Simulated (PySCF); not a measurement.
Isomers of C7H14. Method: PySCF 2.14.0, PBE0-D3(BJ)/def2-SVP geometry optimisation, gas phase. Energies are electronic, without zero-point or thermal terms, for one conformer each. No frequencies were run at this level. Point groups hold within 0.08 Å.

Question: Order them by energy at this level, lowest first, and give relative energies in kcal/mol.
A. `[CH2:1]=[C:2]([CH3:3])[C@H:4]([CH3:5])[CH2:6][CH3:7]` with C1–C2–C4–C5 -115°, C2–C4–C6–C7 -57°
B. `[CH3:1][CH2:2][CH2:3][CH2:4][CH:5]1[CH2:6][CH2:7]1` with C1–C2–C3–C4 180°, C2–C3–C4–C5 179°, C3–C4–C5–C6 -84°
C. `[CH3:1]/[CH:2]=[C:3](\[CH3:4])[CH2:5][CH2:6][CH3:7]` with C2–C3–C5–C6 -118°, C3–C5–C6–C7 61°
D. `[CH3:1][CH2:2][CH:3]1[CH2:4][CH2:5][CH2:6][CH2:7]1` with C1–C2–C3–C4 174°, C2–C3–C4–C5 158°, C3–C4–C5–C6 -42°, C4–C5–C6–C7 36°, C5–C6–C7–C3 -17°
E. `[CH2:1]=[C:2]([CH3:3])[CH2:4][CH:5]([CH3:6])[CH3:7]` with C1–C2–C4–C5 119°, C2–C4–C5–C6 177°
F. `[CH2:1]=[C:2]([CH2:3][CH3:4])[CH:5]([CH3:6])[CH3:7]` with C1–C2–C3–C4 1°, C1–C2–C5–C6 57°

Answer: D (0.0), E (16.4), C (16.5), A (17.2), F (19.0), B (21.1).

As drawn, the highest has a three-membered ring, which the lowest lacks. Neighbours under 2.5 kcal/mol apart (C=C(C)CC(C)C and C/C=C(\C)CCC; C/C=C(\C)CCC and C=C(C)[C@H](C)CC; C=C(C)[C@H](C)CC and C=C(CC)C(C)C; C=C(CC)C(C)C and CCCCC1CC1) can change places with a better method, another conformer or zero-point energy.

```tsv
SMILES	E (Eh)	E rel (kcal/mol)	dipole (D)	point group	A, B, C (MHz)
CCC1CCCC1	-274.66674	0.0	0.05	C1	5441, 1664, 1396
C=C(C)CC(C)C	-274.64055	16.4	0.59	C1	4202, 1506, 1446
C/C=C(\C)CCC	-274.64051	16.5	0.32	C1	4056, 1478, 1342
C=C(C)[C@H](C)CC	-274.63937	17.2	0.51	C1	2763, 2147, 1694
C=C(CC)C(C)C	-274.63641	19.0	0.57	C1	4354, 1471, 1433
CCCCC1CC1	-274.63313	21.1	0.12	C1	8756, 973.2, 935.2
```

Cost: 6 timed runs behind this (PBE0-D3(BJ)/def2-SVP geometry optimisation; inputs of 21 atoms) took 45 s to 3 min of wall time each (median 67 s), on one thread of various AMD EPYC and Intel Xeon processors (where recorded). Some hosts were shared with other jobs.
